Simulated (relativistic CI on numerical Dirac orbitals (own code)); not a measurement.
**Fl56+: q coefficients and field-shift factors**

Calculated at this level of theory: Dirac-Coulomb-Breit CI, separate exchange-only KLI orbitals for each configuration, derivatives by finite differences, unscaled Slater integrals, QED left out (own radial code, finite nucleus).

CI space (outside the closed core [Ar] 3d10 4s2): 4p6.4d10.4f12, 4p6.4d9.4f13, 4p6.4d10.4f11.5s, 4p6.4d8.4f14, 4p6.4d10.4f10.5s2, 4p5.4d10.4f13, 4p6.4d10.4f11.5p, 4p6.4d9.4f11.5s2. Levels of other configurations are missing.

With x = (α/α₀)² − 1 an excitation energy changes as ω = ω₀ + qx; K = 2q/ω₀ is the relative enhancement. Terms are leading LS components, so labels can repeat. The field-shift factor is F = δν/δ⟨r²⟩ for the transition from the lowest level.

Lowest level 4p6.4d10.4f12 3H_6.

```csv
Level,ω₀ (cm⁻¹),q (cm⁻¹),K,F (GHz/fm²)
4p6.4d10.4f12 3F_4,17000,-34.23,-0.00403,1.05
4p6.4d10.4f12 1D_2,87162,4015,0.0921,8.48
4p6.4d10.4f12 3P_0,201751,11660,0.116,22.4
4p6.4d10.4f12 3H_5,332132,311600,1.88,147
4p6.4d10.4f12 1G_4,354907,312700,1.76,149
4p6.4d10.4f12 3F_3,361446,314600,1.74,150
4p6.4d10.4f12 3P_2,422833,315700,1.49,156
4p6.4d10.4f12 1I_6,434348,303700,1.4,154
4p6.4d10.4f12 3P_1,464570,318000,1.37,160
4p6.4d10.4f12 3H_4,684558,625100,1.83,296
4p6.4d10.4f12 3F_2,743202,624700,1.68,301
4p6.4d10.4f12 1S_0,886479,623100,1.41,314
4p6.4d10.4f11.5s 5I°_8,3746964,-6.286e+06,-3.36,47000
```

At this charge energies of transitions that change n are usually good to better than 1 %, and those within a shell (Δn = 0) to a few per cent.
